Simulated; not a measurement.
Computed with an electronic-structure code on PBE0-D4/def2-TZVP structures; ΔE is electronic, products minus reactants. CCSD(T)/CBS adds triple-zeta CCSD(T) − MP2 to the extrapolated MP2 energy (def2 sets, frozen cores). DFT in def2-TZVPP. For Br outer-core shells are correlated without core-valence functions, which leaves a few kJ/mol of doubt a bond. Scalar relativity is left out up to krypton. One conformer a species, not always the lowest.

Consider the redistribution: `CB(S)CF` + `OB(O)Br` → `CB(S)Br` + `OB(O)CF`.

| species | r2SCAN-D4 energy (Eh) |
| --- | --- |
| `CB(S)CF` | -602.70536 |
| `OB(O)Br` | -2750.78465 |
| `CB(S)Br` | -3037.74357 |
| `OB(O)CF` | -315.73993 |

Q: Work out ΔE.

A: ΔE = (-3037.74357) + (-315.73993) − (-602.70536) − (-2750.78465) = 0.00651 Eh = +0.18 eV. CCSD(T)/CBS gives +0.12 eV.

Largest T1 diagnostic among the species: 0.012.

Wall times of runs on species here: CCSD(T)/def2-TZVPP single point (4 runs), 12 s to 2.7 min each. They ran on 2 to 4 threads of AMD EPYC 7R13 or Arm Neoverse V1 (where recorded), plus one NVIDIA H100 GPU for one of the runs. Some shared hosts and GPUs; development build.
